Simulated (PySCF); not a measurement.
Ligand exchange on a metal centre used in film growth or etching (Zn F-N(CH3)2). Gas-phase values, no solvent. One relaxed conformer stands for each flexible species; it need not be the lowest.

The HOMO–LUMO gap from two functionals at the same geometries (TPSS-D3(BJ)/def2-SVP), both in PySCF: PBE-D3(BJ)/def2-TZVP and B3LYP-D3(BJ)/def2-TZVP. B3LYP has the VWN-RPA correlation part, as in Gaussian. 

| species | PBE-D3(BJ)/def2-TZVP (eV) |
|---|---|
| 0 of 2 F replaced by N(CH3)2 | 5.60 |
| 1 of 2 F replaced by N(CH3)2 ([Zn(F)(N(CH3)2)]) | 3.08 |
| 2 of 2 F replaced by N(CH3)2 ([Zn(N(CH3)2)2]) | 3.40 |

What does B3LYP-D3(BJ)/def2-TZVP give for each?


- 0 of 2 F replaced by N(CH3)2: 7.88
- 1 of 2 F replaced by N(CH3)2 ([Zn(F)(N(CH3)2)]): 4.72
- 2 of 2 F replaced by N(CH3)2 ([Zn(N(CH3)2)2]): 5.00
Over these rows, drawn at random from the members with no instability flagged (it was tested for open shells, ions and some series alone), PBE minus B3LYP-D3(BJ): mean -1.84 eV, from -2.29 eV to -1.59 eV.
